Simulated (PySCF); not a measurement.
Input of a run (PBE0-D3(BJ)/def2-SVP geometry optimisation, gas phase (PySCF 2.14.0)), started from GFN2-xTB:
```
{"job": {"xc": "PBE0", "basis": "def2-SVP", "d3": "d3bj", "grid": 1, "kind": "geom"}, "charge": 0, "multiplicity": 1}
C      1.770131     2.080830    -0.128948
N      2.157878     0.992120     0.358816
C      1.641110    -0.254702    -0.058632
C      2.058868    -1.375357     0.874815
C      0.370858    -0.374321    -0.824320
C     -0.952266    -0.393072    -0.896871
N     -1.843751    -0.212362     0.123411
C     -1.379324     0.284278     1.393648
C     -3.211022     0.109576    -0.197274
C      1.609512    -0.570549    -1.558537
F      1.976672    -1.826970    -1.972551
H      2.228812     2.987553     0.236957
H      0.996935     2.187130    -0.897339
H      3.143433    -1.458911     0.878844
H      1.728177    -1.163636     1.889441
H      1.629499    -2.317757     0.545270
H     -1.413155    -0.620248    -1.851647
H     -2.095619     0.006933     2.167447
H     -1.266782     1.376261     1.394779
H     -0.417319    -0.162260     1.626312
H     -3.367734     1.191248    -0.304559
H     -3.860794    -0.252546     0.601349
H     -3.500267    -0.377612    -1.126545
H      1.984414     0.164138    -2.266308
```

Output (energies in Eh, forces in Eh/bohr):
```
step   0  E = -520.96181267  max force = 0.027419
step   1  E = -520.96544849  max force = 0.004233
step   2  E = -520.96540152  max force = 0.006204
step   3  E = -520.96579273  max force = 0.003624
step   4  E = -520.96602620  max force = 0.002939
step   5  E = -520.96618009  max force = 0.004358
step   6  E = -520.96631539  max force = 0.001599
step   7  E = -520.96633022  max force = 0.001058
step   8  E = -520.96637545  max force = 0.000397
step   9  E = -520.96638869  max force = 0.000301
optimisation converged
```

Problem. Summarise the run.

Solution. The energy falls by 12.0 kJ/mol over 10 energy and gradient evaluations, the largest force component goes from 0.0274 to 3.0e-04 Eh/bohr, and the atoms move by 0.161 Å rms after alignment. The bond that changes most is N2–C3 (imine nitrogen to sp3 carbon bound to nitrogen), which lengthens by 0.023 Å. Bonds longer at the end by more than 0.005 Å: 16 of 24; shorter: 4. Among the angles that change most is C1–N2–C3, from 122.5° to 119.8°. Among the dihedrals that turn most is C1–N2–C3–C5, from -17° to 10°. The energy rose by more than 1e-6 Eh at step 2. The first step brought 79 % of the lowering.

Problem. What are the final bond lengths?

Solution. C1=N2 1.264 Å, N2–C3 1.435 Å, C3–C4 1.510 Å, C3–C5 1.482 Å, C5=C6 1.342 Å, C6–N7 1.365 Å, N7–C8 1.437 Å, N7–C9 1.438 Å, C5–C10 1.449 Å, C10–F11 1.364 Å, C3–C10 1.527 Å, C1–H12 1.099 Å, C1–H13 1.108 Å, C4–H14 1.100 Å, C4–H15 1.101 Å, C4–H16 1.097 Å, C6–H17 1.096 Å, C8–H18 1.100 Å, C8–H19 1.108 Å, C8–H20 1.098 Å, C9–H21 1.108 Å, C9–H22 1.102 Å, C9–H23 1.099 Å, C10–H24 1.099 Å. Numbering counts from 1 in the input's order; the species is `C=N[C@@]1(C)/C(=C\N(C)C)[C@@H]1F`.

The run used 219 basis functions and 76 SCF cycles in all.

Stationary, but not proved a minimum. One conformer, not necessarily the lowest.

Timing: the PBE0-D3(BJ)/def2-SVP geometry optimisation behind this (24 atoms in its input) needed 6.4 min of wall time on one thread (processor not recorded).
